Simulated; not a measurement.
Computed with an electronic-structure code on PBE0-D4/def2-TZVP structures; ΔE is electronic, products minus reactants. CBS: MP2 limit from def2 TZ/QZ plus the TZ coupled-cluster correction, frozen cores. Functionals use def2-TZVPP. For Ge outer-core shells are correlated without core-valence functions, which leaves a few kJ/mol of doubt a bond. Scalar relativity is left out up to krypton. One conformer a species, not always the lowest.

Reaction (ligand exchange at a Ge–N bond): `C[N]([GeH3])[SiH2]F` + `C1=CN1` → `[GeH3][N]1C=C1` + `CN[SiH2]F`

CCSD(T)/CBS gives +23.6 kJ/mol.

Task: Another level gave +26.1 kJ/mol. Which?
A. revPBE/def2-TZVPP
B. r2SCAN/def2-TZVPP
C. r2SCAN0-D4/def2-TZVPP
D. CCSD(T)/def2-TZVPP

Result: D. CCSD(T)/def2-TZVPP 26.1, r2SCAN 17.6, revPBE 11.2, r2SCAN0-D4 21.7 kJ/mol.

Largest T1 diagnostic among the species: 0.013.

At CCSD(T), def2-SVP lies +6.8 kJ/mol from the extrapolated value and def2-TZVPP +2.5 kJ/mol. From BLYP to BHLYP (50 % exact exchange), in def2-TZVPP and without D4, ΔE moves by +9.8 kJ/mol.

CCSD(T)/CBS has its own doubt, a few kJ/mol and more with outer-core shells, so smaller differences from it don't rank the levels.

Wall times of runs on species here: PBE0-D4/def2-TZVP vibrational analysis (4 runs), 23 s to 3.2 min each. They ran on 2 threads of AMD EPYC 7R13 or Arm Neoverse V2 (where recorded), plus one NVIDIA H100 GPU for one of the runs. Some shared hosts and GPUs; development build.
